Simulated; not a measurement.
Ionisation ladder of tellurium, from Te to Te7+. Each ion is in the ground configuration listed by NIST, and IE = E(next ion) - E(this ion). All-electron calculation, Dirac Kohn-Sham, PBE, spin-unpolarised, spherical densities, point nucleus; open shells are shared between the two j in proportion to 2j + 1. Program: a radial shooting solver on a logarithmic mesh with Libxc functionals.

species      configuration  E (hartree)  IE, Delta-SCF (eV)  -e(HOMO) (eV)   HOMO  <r> HOMO (bohr)  IE, NIST (eV)    kind  error (eV)
Te       [Kr] 4d10 5s2 5p4  -6796.80309               9.750          5.708  5p3/2             2.72          9.010    exp.      +0.740
Te+      [Kr] 4d10 5s2 5p3  -6796.44479              17.949         13.392  5p3/2             2.51           18.6    exp.      -0.651
Te2+     [Kr] 4d10 5s2 5p2  -6795.78517              26.928         21.968  5p3/2             2.37          27.84    exp.      -0.912
Te3+     [Kr] 4d10 5s2 5p1  -6794.79559              36.520         31.224  5p3/2             2.25         37.416    exp.      -0.896
Te4+         [Kr] 4d10 5s2  -6793.45351              59.092         53.224  5s1/2             1.87             59    exp.      -0.208
Te5+         [Kr] 4d10 5s1  -6791.28192              71.137         65.037  5s1/2             1.81             69  theory      +2.037
Te6+             [Kr] 4d10  -6788.66768              124.60         113.08  4d5/2            0.949          124.2    exp.        +0.4
Te7+              [Kr] 4d9  -6784.08870              147.02         135.01  4d5/2            0.926            143  theory        +4.0

Reference values: NIST Atomic Spectra Database (exp. = measured, semi-emp. = semi-empirical, theory = theoretical value adopted there). Errors are taken from the NIST values before rounding. The ionisation energy per charge of the ion left behind rises most, in proportion, at Te6+ ([Kr] 4d10), from 11.856 to 17.800 eV. Against the entries that are not theoretical the mean signed error is -0.2 % and the largest +8.2 %. Spin polarisation and multiplet splitting are left out, so open shells lie too high by an amount that depends on their filling. Sharing an open shell by 2j + 1 raises it above the true ground level by a part of the spin-orbit splitting, which enters the differences from NIST.

Beside tabulated values, note that spin-unpolarised runs miss the spin-polarisation part of the exchange energy of open shells.

Run times: 9 timed runs behind this needed 0.16 to 5.5 s of wall time each (median 0.18 s), on one thread (processor not recorded).
